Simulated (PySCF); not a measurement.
Species: C₄H₁₁AlO.
Atom-mapped SMILES: `[CH2:1]=[CH:2][AlH2-:3][O+:4]([CH3:5])[CH3:6]` (hydrogens: H7, H8 on C1; H9 on C2; H10, H11 on Al3; H12, H13, H14 on C5; H15, H16, H17 on C6)

Cartesian coordinates in Å at the PBE0-D3(BJ)/def2-SVP level; atoms count from 1:
```
atom  x, y, z in Å
C1     2.9016   -0.5208   -0.2116
C2     2.0105    0.3993   -0.6171
Al3    0.6080    1.1015    0.5773
O4    -1.0116    0.1442   -0.1296
C5    -0.9557   -1.2675   -0.2737
C6    -2.3040    0.6511    0.1590
H7     3.7039   -0.9078   -0.8553
H8     2.8802   -0.9329    0.8067
H9     2.1318    0.7530   -1.6533
H10    0.6448    0.4934    2.0663
H11    0.0595    2.5952    0.3746
H12   -1.6180   -1.5802   -1.0959
H13   -1.2586   -1.7613    0.6641
H14    0.0841   -1.5239   -0.5125
H15   -2.6726    0.2474    1.1166
H16   -2.2140    1.7421    0.2263
H17   -2.9975    0.3805   -0.6525
```

Level of theory: TDDFT wB97X-D/def2-SVPD, vertical, gas phase, core orbitals frozen in the response (PySCF 2.14.0, density-fitted response routines).

Frontier orbitals with the atoms that hold most of them (Löwdin shares over 4%, at most four atoms; ? is withheld):

```tsv
orbital	ε (eV)	atoms
LUMO+2	2.48	Al3 34%, C2 10%, C1 8%, C6 8%
LUMO+1	1.81	Al3 38%, C6 10%, C5 8%, H15 6%
LUMO	1.58	?
HOMO	?	?
HOMO-1	-9.21	C2 22%, C1 20%, Al3 19%, H10 16%
HOMO-2	-9.39	C2 20%, Al3 20%, C1 19%, H11 17%
HOMO-3	-11.14	O4 33%, Al3 12%, H11 10%, C2 6%
```

(1) Which atoms hold the LUMO, and with what shares?

(2) Give the leading atoms of the HOMO.

(3) What is the HOMO energy, and the HOMO–LUMO gap?

Answers

(1) C1 (bonded to C and 2 H) 24%; C2 (bonded to Al, C and H) 21%; Al3 (bonded to C, O and 2 H) 18%; C6 (bonded to O and 3 H) 5%. By element: carbon 50% or more, aluminium 18%.

(2) C2 (bonded to Al, C and H) 35%; Al3 (bonded to C, O and 2 H) 20%; C1 (bonded to C and 2 H) 15%; H10 (bonded to Al) 9%. By element: carbon 50% or more, aluminium 20%, hydrogen 9% or more.

(3) ε(HOMO) = -9.16 eV; the gap is 10.74 eV (0.3948 hartree).

How does S1 compare with the orbital gap of 10.74 eV?

S1 is at 5.75 eV (f = 0.0037), 5.00 eV below the gap, made of HOMO→LUMO (75%). Without the coupling terms of the response equations the lowest excitation would equal the gap.

Next come S2 at 6.50 eV (f 0.025), HOMO-1→LUMO (58%), HOMO-2→LUMO (33%); S3 at 6.89 eV (f 0.252), HOMO-2→LUMO (44%), HOMO-1→LUMO (26%), HOMO→LUMO (13%); S4 at 7.38 eV (f 0.024), HOMO→LUMO+2 (41%), HOMO→LUMO+4 (17%), HOMO→LUMO+5 (9%); S5 at 7.45 eV (f 0.149), HOMO-1→LUMO+1 (48%), HOMO-1→LUMO+2 (12%).

Löwdin shares depend on the basis, the more so with diffuse functions.

Time: 5.2 min of wall time. Hardware: one thread of an x86-64 server, on a shared host.

One conformer stands for the species.
